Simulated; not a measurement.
Q: Species: Lr38+. Configuration: [Kr] 4d10 4f14 5s2 5p3 (the NIST ground configuration). All-electron calculation, Dirac Kohn-Sham, LB94 model potential, spin-unpolarised, spherical densities, finite nucleus; open shells fill j = l - 1/2 first; Fermi nuclear charge, rms radius 5.95 fm (estimated from 0.836 A^(1/3) + 0.57 fm). Program: a radial shooting solver on a logarithmic mesh with Libxc functionals.

Spin-orbit splittings of the eigenvalues, e(l+1/2) - e(l-1/2), with zeta = 2 splitting/(2l+1) and mean radii in bohr:

| shell | occ. | splitting (eV) | zeta (eV) | <r> j=l-1/2 | <r> j=l+1/2 |
|---|---|---|---|---|---|
| 2p | 6 | 6882 | 4588 | 0.03722 | 0.04908 |
| 3p | 6 | 1637 | 1091 | 0.1145 | 0.1355 |
| 3d | 10 | 307.7 | 123.1 | 0.1160 | 0.1219 |
| 4p | 6 | 458.3 | 305.5 | 0.2593 | 0.2977 |
| 4d | 10 | 81.22 | 32.49 | 0.2892 | 0.2998 |
| 4f | 14 | ? | ? | 0.2779 | 0.2828 |
| 5p | 3 | 155.3 | 103.5 | 0.5037 | 0.5594 |

Estimate the 4f splitting.

A: 23.74 eV (zeta = 6.783 eV).

The run behind this needed 0.18 s of wall time on one thread (processor not recorded).
